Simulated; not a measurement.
Valence configurations of Es I (all share [Rn]). Method: scalar-relativistic Kohn-Sham, PBE, spin-polarised, spherical densities, finite nucleus; open shells are filled with parallel spins first (spin-orbit coupling, left out, can overturn this in heavy ions); Fermi nuclear charge, rms radius 5.85 fm (estimated from 0.836 A^(1/3) + 0.57 fm); computed with a radial shooting solver on a logarithmic mesh with Libxc functionals. Energies are relative to 5f11 7s2; eigenvalues in eV for spin up.

valence           E (eV)  moment (Bohr magnetons)    e(5f)   e(6d)   e(7p)   e(7s)
5f11 7s2           0.000                        3   -5.331       -       -  -4.063
5f11 7s1 7p1       2.768                        5   -7.017       -  -1.888  -5.477
5f11 6d1 7s1       2.716                        5   -5.044  -1.022       -  -4.442
5f10 7s2 7p1       5.480                        5  -12.760       -  -2.161  -6.371
5f9 7s2 7p2       16.652                        7  -20.494       -  -3.208  -8.397
5f11 6d0.5 7s1.5   1.475                        4   -5.213  -0.916       -  -4.287
5f10 6d1 7s1 7p1   7.150                        7  -11.534  -3.400  -2.099  -6.274
5f10 6d1 7s2       4.294                        5  -10.037  -2.022       -  -4.997
5f8 6d3 7s2       20.639                        9  -19.193  -4.198       -  -6.059

NIST lists [Rn] 5f11 7s2 as the ground configuration; this level of theory agrees among the configurations tried. The energies are those of spherical high-spin densities, not of single terms. No valid solution was reached for [Rn] 5f12 7s1.

Cost: 10 timed runs behind this (1 unconverged or failed) lasted 0.26 to 2.5 s of wall time each (median 0.28 s), on one thread (processor not recorded).
